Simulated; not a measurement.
All-electron atom: the berkelium ion Bk+ in [Rn] 5f6 6d3 7p1 (not the ground configuration). Calculated with a radial shooting solver on a logarithmic mesh with Libxc functionals: Dirac Kohn-Sham, LDA (Slater exchange, Perdew-Wang correlation), spin-unpolarised, spherical densities, point nucleus; open shells are shared between the two j in proportion to 2j + 1.

X-ray form factor f0, the Fourier transform of the density (f0(0) = 96):

sin(theta)/lambda (1/angstrom)  f0 (electrons)
0.05                                    94.505
0.1                                     90.868
0.15                                    86.376
0.2                                     81.672
0.25                                    77.032
0.3                                     72.632
0.4                                     64.868
0.5                                     58.458
0.6                                     53.086
0.8                                     44.466
1                                       37.893
1.25                                    31.604
1.5                                     26.609
2                                       19.342

Cost: the calculation behind this needed 0.27 s (wall time) on one thread (processor not recorded).
